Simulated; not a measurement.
C3H7BO can be A, `BC(C)C=O`, or B, `B/C(O)=C/C`.

Isolated molecules relaxed with PBE0-D4/def2-TZVP; ΔE leaves out vibrations. CCSD(T)/CBS adds triple-zeta CCSD(T) − MP2 to the extrapolated MP2 energy (def2 sets, frozen cores). DFT in def2-TZVPP. B3LYP here is the variant with VWN-RPA as its local correlation; programs differ in this. One conformer a species, not always the lowest.

**Question.** Which isomer does CCSD(T)/CBS put lower? Give the gap. (Best estimate.)

**Answer.** The program gave: B, by 6.0 kJ/mol.

**Question.** Give E(B) − E(A) in kJ/mol with PBE0-D4, B2PLYP, MP2/def2-TZVPP, ωB97M-V, r2SCAN-D4, PBE-D4, B3LYP. (Estimate.)

**Answer.** Computed: PBE0-D4 1.1, B2PLYP -7.7, MP2/def2-TZVPP 4.8, ωB97M-V 1.0, r2SCAN-D4 -1.3, PBE-D4 1.1, B3LYP -15.2. The order is the other way round with PBE0-D4, MP2/def2-TZVPP, ωB97M-V, PBE-D4.

Largest T1 diagnostic: 0.014.

In def2-TZVPP, CCSD(T) changes the Hartree–Fock value by +19.0 kJ/mol (the triples alone add +1.9 kJ/mol) and MP2 changes it by +25.6 kJ/mol.

Wall-clock times of runs on species here (12 atoms): PBE-D4/def2-TZVPP single point (2 runs), 2.5 to 2.8 s each; CCSD(T)/def2-TZVPP single point (2 runs), 2.5 to 2.7 min each. They ran on 4 threads of Arm Neoverse V1. The hosts were shared with other jobs. The program was a development build.
